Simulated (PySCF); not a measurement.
Isomers of C4H8O2Si2. Theory: TDDFT PBE0/def2-SVPD, vertical, gas phase, core orbitals frozen in the response in PySCF 2.14.0, density-fitted response routines. Geometries: GFN2-xTB; one conformer of each isolated species. Triplets are in the Tamm–Dancoff approximation. 'Strongest' means the level of largest summed f among the lowest 8 singlets; it needn't be the same kind of state in each.

**Question.** Rank by computed LUMO energy, lowest first.
A. `[SiH3]OC1=CC=C[SiH2]O1`
B. `C#C[Si](O)(O)[SiH2]C=C`
C. `O=C(C#C[SiH2]C[SiH3])O`
D. `O=C1OC[Si@H]1[SiH]1CC1`

**Answer.** C (-1.77 eV), D (-1.29 eV), A (-0.87 eV), B (-0.72 eV).

```csv
SMILES,LUMO (eV),gap (eV),HOMO (eV),strongest (eV),T1 (eV),first f ≥ 0.01 (nm),S1 mainly
O=C(O)C#C[SiH2]C[SiH3],-1.77,6.46,-8.22,7.20,4.19,218,H→L (94%)
O=C1OC[Si@H]1[SiH]1CC1,-1.29,5.96,-7.26,5.09,4.05,247,H→L+1 (36%)
[SiH3]OC1=CC=C[SiH2]O1,-0.87,5.03,-5.90,4.31,2.73,287,H→L (98%)
C#C[Si](O)(O)[SiH2]C=C,-0.72,7.11,-7.83,6.47,4.31,205,H-1→L (55%)
```

H and L stand for HOMO and LUMO.

Timing: 4 timed runs behind this (TDDFT PBE0/def2-SVPD; inputs of 16 atoms) took 81 s to 1.7 min of wall time each, on one thread of Arm Neoverse N1 or Intel Xeon at 2.7 GHz. The hosts were shared with other jobs, which can slow a run.
